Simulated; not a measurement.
Reactions of C₃H₉AlO₂, SMILES `C[CH](C)[Al]([OH])[OH]`.

Gas-phase electronic energies from the program, PBE0-D4/def2-TZVP geometries. CCSD(T)/CBS adds triple-zeta CCSD(T) − MP2 to the extrapolated MP2 energy (def2 sets, frozen cores). This one scheme is used for every species. DFT in def2-TZVPP. Triplets are unrestricted, without spin–orbit coupling. def2 core potentials past Kr. For In, Se, Sn outer-core shells are correlated without core-valence functions, which leaves a few kJ/mol of doubt a bond. Scalar relativity is left out up to krypton. One conformer a species, not always the lowest.

```csv
reaction,CCSD(T)/CBS(def2) (kJ/mol)
`C[CH](C)[Al]([OH])[OH]` + `C[CH2][InH2]` → `C[CH2][InH][CH](C)C` + `[OH][AlH][OH]`,10
`C[CH](C)[Al]([OH])[OH]` + `O[SiH3]` → `[OH][Al]([OH])[O][SiH3]` + `CCC`,-180
`C[CH](C)[Al]([OH])[OH]` + H–F → `CC(C)F` + `[OH][AlH][OH]`,42
`C[CH](C)[Al]([OH])[OH]` + `C[SeH]` → `C[Se]C` + `C[CH2][Al]([OH])[OH]`,?
`C[CH](C)[Al]([OH])[OH]` → `[CH2]` (triplet) + `C[CH2][Al]([OH])[OH]`,426
`C[CH](C)[Al]([OH])[OH]` + NH₃ → `[NH2][Al]([OH])[OH]` + `CCC`,?
`C[CH](C)[Al]([OH])[OH]` + `[OH][Sn][SH]` → `C[S][Sn][OH]` + `C[CH2][Al]([OH])[OH]`,?
`C[CH](C)[Al]([OH])[OH]` + `O[SiH3]` → `O[SiH2][Al]([OH])[OH]` + `CCC`,-18
`C[CH](C)[Al]([OH])[OH]` + H₂Se → `[OH][Al]([OH])[SeH]` + `CCC`,-137
```

Question: Fill in the missing values. (An estimate is asked.)

Answer: The calculation gave: `C[CH](C)[Al]([OH])[OH]` + `C[SeH]` → `C[Se]C` + `C[CH2][Al]([OH])[OH]`: -11.0 kJ/mol; `C[CH](C)[Al]([OH])[OH]` + NH₃ → `[NH2][Al]([OH])[OH]` + `CCC`: -106.8 kJ/mol; `C[CH](C)[Al]([OH])[OH]` + `[OH][Sn][SH]` → `C[S][Sn][OH]` + `C[CH2][Al]([OH])[OH]`: +5.9 kJ/mol.

Largest T1 diagnostic: 0.017, for `[OH][Sn][SH]`.

Wall times of runs on species here (2 to 19 atoms): PBE0-D4/def2-TZVPP single point (20 runs), 0.15 to 14 s each on 2 to 4 threads, plus one NVIDIA H100 GPU for 2 of the runs; PBE0-D4/def2-TZVP vibrational analysis (16 runs), 1.2 s to 2.7 min each on 2 to 4 threads. They ran on various AMD EPYC, Arm Neoverse and Intel Xeon processors (where recorded). Some hosts and some GPUs were shared, so the times are rough. The program was a development build.
